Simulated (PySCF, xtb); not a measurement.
C3H6N2Si, SMILES C1=NC[SiH2]N=C1. Other conformers were not sampled.

Harmonic wavenumbers (cm⁻¹) from GFN2-xTB run with xtb at its own minimum, in rising order: 43, 192, 359, 387, 462, 480, 588, 646, 705, 724, 753, 780, 795, 862, 918, 924, 1035, 1158, 1256, 1305, 1334, 1427, 1653, 1711, 2288, 2292, 2917, 2935, 2947, 3003.

**Question.** What does B3LYP-D3(BJ)/def2-SVP (PySCF 2.14.0) give at its own minimum? (The exact figures need the calculation; the answer reports its results.)

**Answer.** 85, 254, 370, 449, 463, 525, 660, 706, 724, 791, 846, 865, 884, 915, 960, 981, 1023, 1190, 1256, 1380, 1395, 1410, 1682, 1746, 2226, 2243, 3005, 3011, 3073, 3082. Paired by order, the mean absolute difference is 53 cm⁻¹ and the zero-point energies are 52.7 and 54.6 kcal/mol.
